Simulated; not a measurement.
## Which is lower?

Two isomers of CH$_{4}$B$_{2}$Si, singlet, relaxed at PBE0-D4/def2-TZVP (vibrations not checked).

A:

Si1  (-0.047, 1.300, -0.223)
B2  (0.437, -0.484, 0.511)
B3  (0.924, -1.761, 1.180)
C4  (-0.028, -1.999, 0.240)
H5  (-1.093, 1.161, -1.274)
H6  (-0.574, 2.176, 0.857)
H7  (1.147, 1.951, -0.825)
H8  (-0.765, -2.343, -0.467)
(Å)

B:

```xyz
8
angstrom
B 0.2204 -0.5306 0.0684
B -0.3677 0.8913 -0.1215
C -0.8998 2.1764 -0.2918
Si 0.9141 -2.2108 0.2965
H -0.8611 2.7076 -1.2390
H -1.3845 2.7219 0.5134
H 2.3117 -2.4469 0.7188
H 0.1210 -3.4390 0.0729
```

Computed with an electronic-structure code (basis: def2-TZVPP); correlated methods freeze the cores. B3LYP uses VWN-RPA correlation.

Problem. Which structure is lower at CCSD(T), and by how much? (An estimate is asked for; the value comes from the calculation.)

Solution. The calculation gives: A, by 46.6 kJ/mol (electronic energy, against the other). By their contacts, A is CH₄B₂Si ([SiH3][B]1[B][CH]1) and B is CH₄B₂Si ([CH2][B][B][SiH2]).

All methods give the same order:

```csv
method,E(B) − E(A) (kJ/mol)
PBE-D4,16.4
r2SCAN-D4,23.6
PBE0-D4,32.5
B3LYP-D4,13.5
wB97M-V,50.0
HF,32.0
MP2,72.2
CCSD,45.3
CCSD(T),46.6
```

The T1 diagnostic stays at or below 0.024. The restricted Hartree–Fock reference is unstable towards an unrestricted one at one or more of these structures.

Labels in which every atom is bracketed show which atoms are joined, not bond orders.

Run times: 12 timed runs behind this (inputs of 8 atoms) needed 1.4 to 37 s of wall time each (median 2.4 s), on 2 threads of Arm Neoverse V2 or Intel Xeon Platinum 8488C. Among them: PBE-D4/def2-TZVPP (2 runs), 1.4 to 2 s each; CCSD(T)/def2-TZVPP (2 runs), 23 to 37 s each. The times give a sense of scale, and aren't a controlled comparison. The hosts were shared, and the program was a development build.
